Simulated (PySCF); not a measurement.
## `C#C[C@@H]1CCC[C@H]2C[C@H]21`, C9H12

Molfile (atoms numbered from 1):
```
C9H12
     RDKit          3D

 21 22  0  0  0  0  0  0  0  0999 V2000
    3.3817   -0.3522    1.2422 C   0  0  0  0  0  0  0  0  0  0  0  0
    2.3654   -0.2559    0.6181 C   0  0  0  0  0  0  0  0  0  0  0  0
    1.1157   -0.1406   -0.1117 C   0  0  2  0  0  0  0  0  0  0  0  0
    0.6010    1.3053   -0.0450 C   0  0  0  0  0  0  0  0  0  0  0  0
   -0.7926    1.3993   -0.6553 C   0  0  0  0  0  0  0  0  0  0  0  0
   -1.8026    0.6645    0.2232 C   0  0  0  0  0  0  0  0  0  0  0  0
   -1.3459   -0.7297    0.5907 C   0  0  1  0  0  0  0  0  0  0  0  0
   -0.9448   -1.7146   -0.4662 C   0  0  0  0  0  0  0  0  0  0  0  0
    0.0949   -1.1277    0.4455 C   0  0  1  0  0  0  0  0  0  0  0  0
    4.2793   -0.4370    1.7782 H   0  0  0  0  0  0  0  0  0  0  0  0
    1.3180   -0.3876   -1.1629 H   0  0  0  0  0  0  0  0  0  0  0  0
    1.2965    1.9585   -0.5766 H   0  0  0  0  0  0  0  0  0  0  0  0
    0.5659    1.6287    0.9978 H   0  0  0  0  0  0  0  0  0  0  0  0
   -1.0898    2.4463   -0.7439 H   0  0  0  0  0  0  0  0  0  0  0  0
   -0.7800    0.9741   -1.6613 H   0  0  0  0  0  0  0  0  0  0  0  0
   -2.7715    0.6130   -0.2823 H   0  0  0  0  0  0  0  0  0  0  0  0
   -1.9436    1.2337    1.1465 H   0  0  0  0  0  0  0  0  0  0  0  0
   -1.8758   -1.1365    1.4452 H   0  0  0  0  0  0  0  0  0  0  0  0
   -0.9575   -1.3892   -1.4956 H   0  0  0  0  0  0  0  0  0  0  0  0
   -1.2218   -2.7508   -0.3399 H   0  0  0  0  0  0  0  0  0  0  0  0
    0.4987   -1.7845    1.2075 H   0  0  0  0  0  0  0  0  0  0  0  0
  1  2  3  0
  2  3  1  0
  3  4  1  0
  4  5  1  0
  5  6  1  0
  6  7  1  0
  7  8  1  0
  8  9  1  0
  9  3  1  0
  9  7  1  0
  1 10  1  0
  3 11  1  6
  4 12  1  0
  4 13  1  0
  5 14  1  0
  5 15  1  0
  6 16  1  0
  6 17  1  0
  7 18  1  1
  8 19  1  0
  8 20  1  0
  9 21  1  1
M  END
```

Level of theory: PySCF, GIAO wB97X-D/pcSseg-1 magnetisability, rotational g tensor and spin-rotation constants, non-relativistic, gas phase. Geometry: GFN2-xTB.

Q: Give the nuclear spin-rotation constants along the inertial axes (H = +C I·J) beside the isotropic shieldings.

A: Rotational constants 2.9134, 1.3091, 1.0279 GHz. A star marks the isotopologue with that one atom substituted, in its own axes.
| atom | isotope | Caa (kHz) | Cbb (kHz) | Ccc (kHz) | mean (kHz) | σ (ppm) |
| --- | --- | --- | --- | --- | --- | --- |
| H10 | 1H | 0.007 | -0.149 | -0.105 | -0.082 | 30.2 |
| H11 | 1H | -0.315 | -0.142 | 0.034 | -0.141 | 29.6 |
| H12 | 1H | -0.227 | -0.039 | -0.083 | -0.116 | 30.1 |
| H13 | 1H | -0.328 | -0.145 | 0.025 | -0.149 | 30.7 |
| H14 | 1H | -0.276 | 0.013 | -0.112 | -0.125 | 30.4 |
| H15 | 1H | -0.320 | -0.144 | 0.014 | -0.150 | 31.1 |
| H16 | 1H | 0.068 | -0.143 | -0.100 | -0.059 | 29.9 |
| H17 | 1H | -0.312 | -0.123 | 0.014 | -0.140 | 30.1 |
| H18 | 1H | -0.275 | -0.105 | -0.029 | -0.137 | 30.9 |
| H19 | 1H | -0.310 | -0.137 | -0.015 | -0.154 | 32.0 |
| H20 | 1H | -0.320 | 0.012 | -0.112 | -0.140 | 31.2 |
| H21 | 1H | -0.192 | -0.070 | -0.082 | -0.115 | 30.7 |
| C1 | 13C* | 0.239 | 0.407 | 0.293 | 0.313 | 111.7 |
| C2 | 13C* | 0.075 | 0.506 | 0.372 | 0.318 | 92.0 |
| C3 | 13C* | 0.496 | 0.212 | 0.148 | 0.285 | 157.7 |
| C4 | 13C* | 0.495 | 0.230 | 0.157 | 0.294 | 152.9 |
| C5 | 13C* | 0.414 | 0.201 | 0.152 | 0.256 | 164.8 |
| C6 | 13C* | 0.459 | 0.206 | 0.149 | 0.271 | 161.1 |
| C7 | 13C* | 0.461 | 0.135 | 0.145 | 0.247 | 173.7 |
| C8 | 13C* | 0.368 | 0.158 | 0.152 | 0.226 | 175.2 |
| C9 | 13C* | 0.563 | 0.135 | 0.138 | 0.279 | 167.7 |

For the geometry as given, no vibrational averaging.

Cost: the PySCF run behind this (21 atoms in its input) took 3.5 min of wall time on one thread of Intel Xeon at 2.5 GHz, with a peak memory of 1.1 GiB. The host was shared, so the time is rough.
